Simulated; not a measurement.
Born–Oppenheimer molecular dynamics of GeH2OS (5 atoms, charge 0, multiplicity 1). It starts at the highest image of a converged band. Of that band: The profile has 2 maxima (images 2, 7) with wells between them (image 4): this band takes more than one step, which may be the mechanism or a detour left from its start path. Neighbouring images differ by up to 1.6 eV, so the band resolves the path poorly. A vibrational analysis at the climbing image gives one clearly imaginary mode, 1309i cm⁻¹: a first-order saddle point.

Method: RKS B3LYP/def2-SVP.

* ensemble: NVE (velocity Verlet)
* time step: 0.5 fs
* steps asked: 200
* starting velocities drawn for: 100 K
* seed: 5751

Frames 1 fs apart, positions in Å, forces in eV/Å.

Velocities at 70.0 fs (Å/ps):

```
O -3.99 -4.90 -5.92
Ge -1.99 0.83 3.17
S 3.38 -0.17 -0.62
H 100.46 32.02 -126.73
H -1.23 -9.10 11.96
```

```xyz
5
Properties=species:S:1:pos:R:3:forces:R:3 time_fs=70.0 energy_less_start_eV=-1.531 T=4045
O -1.740 -0.702 -0.239 -0.70 -0.18 0.09
Ge -0.339 -0.130 0.354 2.20 -0.20 0.87
S 0.945 0.964 -1.079 -0.27 0.40 -1.01
H 0.647 -0.526 1.598 -1.11 0.25 -0.59
H 2.062 1.453 -0.493 -0.13 -0.28 0.64
5
Properties=species:S:1:pos:R:3:forces:R:3 time_fs=71.0 energy_less_start_eV=-1.481 T=3914
O -1.744 -0.707 -0.245 -0.41 -0.07 0.31
Ge -0.341 -0.129 0.357 1.92 -0.10 0.12
S 0.949 0.963 -1.079 -0.36 0.45 -1.09
H 0.743 -0.493 1.469 -1.02 0.00 0.03
H 2.060 1.442 -0.478 -0.12 -0.27 0.64
5
Properties=species:S:1:pos:R:3:forces:R:3 time_fs=72.0 energy_less_start_eV=-1.368 T=3624
O -1.749 -0.712 -0.251 -0.13 0.02 0.51
Ge -0.343 -0.128 0.360 1.55 -0.02 -0.54
S 0.952 0.963 -1.080 -0.42 0.53 -1.17
H 0.828 -0.461 1.340 -0.86 -0.26 0.59
H 2.057 1.429 -0.457 -0.14 -0.28 0.62
5
Properties=species:S:1:pos:R:3:forces:R:3 time_fs=73.0 energy_less_start_eV=-1.210 T=3218
O -1.753 -0.717 -0.256 0.13 0.12 0.68
Ge -0.344 -0.127 0.364 1.18 0.01 -1.03
S 0.955 0.964 -1.082 -0.42 0.64 -1.23
H 0.905 -0.430 1.217 -0.70 -0.48 1.02
H 2.053 1.413 -0.430 -0.19 -0.29 0.57
5
Properties=species:S:1:pos:R:3:forces:R:3 time_fs=74.0 energy_less_start_eV=-1.031 T=2759
O -1.758 -0.722 -0.261 0.37 0.20 0.82
Ge -0.345 -0.127 0.367 0.92 -0.01 -1.32
S 0.958 0.964 -1.084 -0.37 0.76 -1.26
H 0.976 -0.404 1.104 -0.64 -0.65 1.28
H 2.047 1.395 -0.398 -0.27 -0.30 0.48
5
Properties=species:S:1:pos:R:3:forces:R:3 time_fs=75.0 energy_less_start_eV=-0.853 T=2300
O -1.762 -0.727 -0.266 0.57 0.28 0.93
Ge -0.346 -0.126 0.369 0.80 -0.09 -1.45
S 0.961 0.965 -1.086 -0.29 0.88 -1.24
H 1.040 -0.384 1.003 -0.71 -0.77 1.40
H 2.038 1.374 -0.360 -0.36 -0.29 0.37
5
Properties=species:S:1:pos:R:3:forces:R:3 time_fs=76.0 energy_less_start_eV=-0.689 T=1876
O -1.766 -0.731 -0.269 0.75 0.35 1.00
Ge -0.347 -0.125 0.372 0.76 -0.19 -1.48
S 0.964 0.966 -1.089 -0.19 0.97 -1.18
H 1.097 -0.372 0.915 -0.87 -0.85 1.42
H 2.026 1.350 -0.320 -0.44 -0.28 0.23
5
Properties=species:S:1:pos:R:3:forces:R:3 time_fs=77.0 energy_less_start_eV=-0.546 T=1508
O -1.769 -0.736 -0.273 0.89 0.41 1.06
Ge -0.348 -0.124 0.375 0.76 -0.32 -1.49
S 0.966 0.967 -1.091 -0.09 1.03 -1.07
H 1.146 -0.368 0.841 -1.06 -0.88 1.41
H 2.009 1.323 -0.277 -0.51 -0.24 0.08
5
Properties=species:S:1:pos:R:3:forces:R:3 time_fs=78.0 energy_less_start_eV=-0.432 T=1214
O -1.772 -0.740 -0.275 1.02 0.47 1.11
Ge -0.349 -0.123 0.377 0.74 -0.44 -1.51
S 0.969 0.968 -1.095 -0.01 1.05 -0.91
H 1.185 -0.372 0.780 -1.22 -0.90 1.37
H 1.988 1.294 -0.234 -0.53 -0.18 -0.06
5
Properties=species:S:1:pos:R:3:forces:R:3 time_fs=79.0 energy_less_start_eV=-0.351 T=1005
O -1.774 -0.744 -0.277 1.12 0.52 1.15
Ge -0.350 -0.123 0.379 0.68 -0.57 -1.56
S 0.972 0.970 -1.098 0.04 1.04 -0.73
H 1.212 -0.385 0.732 -1.33 -0.89 1.33
H 1.961 1.263 -0.191 -0.51 -0.11 -0.19
5
Properties=species:S:1:pos:R:3:forces:R:3 time_fs=80.0 energy_less_start_eV=-0.306 T=890
O -1.776 -0.747 -0.279 1.19 0.57 1.19
Ge -0.350 -0.122 0.381 0.60 -0.68 -1.66
S 0.974 0.972 -1.102 0.04 1.00 -0.54
H 1.227 -0.406 0.697 -1.39 -0.86 1.31
H 1.930 1.231 -0.150 -0.44 -0.03 -0.30
5
Properties=species:S:1:pos:R:3:forces:R:3 time_fs=81.0 energy_less_start_eV=-0.297 T=867
O -1.777 -0.750 -0.279 1.23 0.60 1.24
Ge -0.351 -0.122 0.382 0.48 -0.77 -1.79
S 0.977 0.975 -1.106 -0.01 0.94 -0.35
H 1.228 -0.435 0.675 -1.38 -0.82 1.29
H 1.895 1.199 -0.112 -0.33 0.05 -0.38
```

Of the whole run (100 fs, mean temperature of the second half 2324 K): The conserved energy stayed within 0.32 meV per atom of its start (net change -0.064 meV per atom), so the integration is sound. The system heated up, since it started high on the potential surface and ran downhill. A run of 0.1 ps of so small a system gives no equilibrium averages. The orbitals stay closed-shell, which can raise the energy where a bond breaks towards radicals; this wasn't checked here.

The run took 6.6 min on 1 thread of Arm Neoverse V2, on a shared host, peak memory 0.14 GiB.
